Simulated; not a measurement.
Es3+, configuration [Xe] 4f14 5d10 5f10 6s1.5 6p6 6f0.5 (fractional occupations, a model configuration). Method: scalar-relativistic Kohn-Sham, SOGGA, spin-polarised, spherical densities, finite nucleus; open shells are filled with parallel spins first (spin-orbit coupling, left out, can overturn this in heavy ions); Fermi nuclear charge, rms radius 5.85 fm (estimated from 0.836 A^(1/3) + 0.57 fm); computed with a radial shooting solver on a logarithmic mesh with Libxc functionals.

Normalised radial functions P(r) = r R(r), r in bohr:

r         5f down
0.003067   0.0000
0.004257   0.0000
0.005909   0.0000
0.008203   0.0001
0.0113     0.0003
0.01568    0.0011
0.02177    0.0034
0.03022    0.0099
0.04195    0.0274
0.05824    0.0697
0.08085    0.1576
0.1122     0.3047
0.1558     0.4757
0.2146     0.5445
0.2978     0.3437
0.4135    -0.1696
0.574     -0.7510
0.7968    -1.0341
1.106     -0.9176
1.535     -0.6030
2.131     -0.2993
2.959     -0.1056
4.075     -0.0243
5.656     -0.0027
7.852     -0.0001
10.9      0.0000
15.13     0.0000

5f down: eigenvalue -36.770 eV, 1 radial node at r = 0.376 bohr, <r> = 1.08 bohr, 90 % of the charge inside 1.71 bohr.

Timing: the calculation behind this needed 0.42 s of wall time on one thread (processor not recorded).
